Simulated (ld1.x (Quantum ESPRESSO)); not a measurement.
oxygen (O): ultrasoft pseudisation with PBE, non-relativistic reference atom.

Input for ld1.x (Quantum ESPRESSO) 7.5:

```
&input
   title='O', zed=8., rel=0, dft='PBE', iswitch=3,
   config='[He] 2s2 2p4',
   nld=2, rlderiv=2.05, eminld=-4.0, emaxld=5.0, deld=0.02
 /
 &inputp
   pseudotype=3, tm=.true., lloc=-1, rcloc=1.45,
   nlcc=.false.,
   which_augfun='PSQ', rmatch_augfun_nc=.true.,
   file_pseudopw='O.UPF', file_wfcaegen='ae.wfc', file_wfcncgen='nc.wfc', file_beta='beta', file_chi='chi', file_wfcusgen='us.wfc'
 /
4
2S  1  0   2.00   0.00  0.45  0.55  0.0
2S  1  0   0.00   1.60  0.45  0.55  0.0
2P  2  1   4.00   0.00  1.65  1.90  0.0
2P  2  1   0.00   2.60  1.65  1.90  0.0
 &test
   configts(1)='2s2 2p4'
 /
```

Command:

```bash
ld1.x < O.in > O.out
```

The program printed (shortened: banner, matrices, multipoles, cross overlaps and the repeated all-electron block are left out):

```
[... start of the log left out ...]
       Zero norm: self consistency problem; state:  1 (l=  0, j=0.0)
       Zero norm: self consistency problem; state:  1 (l=  0, j=0.0)
       Zero norm: self consistency problem; state:  2 (l=  1, j=0.0)
       Zero norm: self consistency problem; state:  1 (l=  0, j=0.0)
       Zero norm: self consistency problem; state:  2 (l=  1, j=0.0)
       Zero norm: self consistency problem; state:  1 (l=  0, j=0.0)
       Zero norm: self consistency problem; state:  2 (l=  1, j=0.0)
       Zero norm: self consistency problem; state:  1 (l=  0, j=0.0)
       Zero norm: self consistency problem; state:  2 (l=  1, j=0.0)
       Zero norm: self consistency problem; state:  1 (l=  0, j=0.0)
       Zero norm: self consistency problem; state:  2 (l=  1, j=0.0)
       Zero norm: self consistency problem; state:  1 (l=  0, j=0.0)
       Zero norm: self consistency problem; state:  2 (l=  1, j=0.0)
       Zero norm: self consistency problem; state:  1 (l=  0, j=0.0)
       Zero norm: self consistency problem; state:  2 (l=  1, j=0.0)
       Zero norm: self consistency problem; state:  1 (l=  0, j=0.0)
       Zero norm: self consistency problem; state:  2 (l=  1, j=0.0)
       Zero norm: self consistency problem; state:  1 (l=  0, j=0.0)
       Zero norm: self consistency problem; state:  2 (l=  1, j=0.0)
       Zero norm: self consistency problem; state:  1 (l=  0, j=0.0)
       Zero norm: self consistency problem; state:  2 (l=  1, j=0.0)
       Zero norm: self consistency problem; state:  1 (l=  0, j=0.0)
       Zero norm: self consistency problem; state:  2 (l=  1, j=0.0)
       Zero norm: self consistency problem; state:  1 (l=  0, j=0.0)
       Zero norm: self consistency problem; state:  2 (l=  1, j=0.0)
       Zero norm: self consistency problem; state:  1 (l=  0, j=0.0)
       Zero norm: self consistency problem; state:  2 (l=  1, j=0.0)
       Zero norm: self consistency problem; state:  1 (l=  0, j=0.0)
       Zero norm: self consistency problem; state:  2 (l=  1, j=0.0)

 %%%%%%%%%%%%%%%%%%%%%%%%%%%%%%%%%%%%%%%%%%%%%%%%%%%%%%%%%%%%%%%%%%%%%%%%%%%%%%
     Error in routine run_pseudo (1):
     Errors in PS-KS equation
 %%%%%%%%%%%%%%%%%%%%%%%%%%%%%%%%%%%%%%%%%%%%%%%%%%%%%%%%%%%%%%%%%%%%%%%%%%%%%%

     stopping ...
```

The run stopped because the pseudo-atom solver did not find the valence states with the expected number of nodes, which is the usual sign of a ghost state.

The run took about 1.2 s on one core of a shared server CPU.
